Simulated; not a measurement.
C2H3AuClN⁺, that is Au(NCMe)Cl with one electron fewer. Charge 1, multiplicity 2. Geometry PBE0-D4/def2-SVP, that of the neutral singlet.

```xyz
8

Au    0.0418   -0.6227   -2.7198
N     0.0008   -0.1800   -0.7874
C    -0.0116    0.0776    0.3366
C    -0.0283    0.3999    1.7464
H     0.8567    0.9996    2.0043
H    -0.0206   -0.5245    2.3422
H    -0.9338    0.9750    1.9889
Cl    0.0950   -1.1248   -4.9111
```

In the def2 sets Au takes a core potential; there is no spin–orbit coupling. At PBE-D4/def2-TZVP the gap within one spin of the charge 1 doublet nearly closes, so an electron or hole may be smeared out by delocalisation error.

(1) Estimate the α-spin orbital energies around the gap (eV) with PBE-D4/def2-TZVP, r2SCAN-D4/def2-TZVP, PBE0-D4/def2-TZVP.

Answers

(1) 
```tsv
orbital	PBE-D4/def2-TZVP	r2SCAN-D4/def2-TZVP	PBE0-D4/def2-TZVP
HOMO−5	-13.99	-14.31	-15.45
HOMO−4	-13.43	-13.78	-15.01
HOMO−3	-13.40	-13.76	-15.00
HOMO−2	-13.09	-13.44	-14.53
HOMO−1	-12.56	-12.81	-13.90
HOMO	-12.41	-12.72	-13.78
LUMO	-6.55	-6.25	-5.35
LUMO+1	-6.47	-6.22	-5.33
LUMO+2	-6.44	-6.14	-5.25
LUMO+3	-4.17	-3.69	-3.38
LUMO+4	-4.04	-3.55	-3.27
LUMO+5	-4.03	-3.24	-3.17
β HOMO	-12.21	-12.47	-13.67
β LUMO	-12.14	-12.03	-11.25
```

Wall time of the runs with 8 atoms in the input: PBE0-D4/def2-TZVP single point, 18 s; PBE-D4/def2-TZVP single point, 19 s; r2SCAN-D4/def2-TZVP single point, 48 s. They ran on 4 threads of Arm Neoverse V2. Each time covers all that its run computed. The hosts were shared with other jobs. The program was a development build.
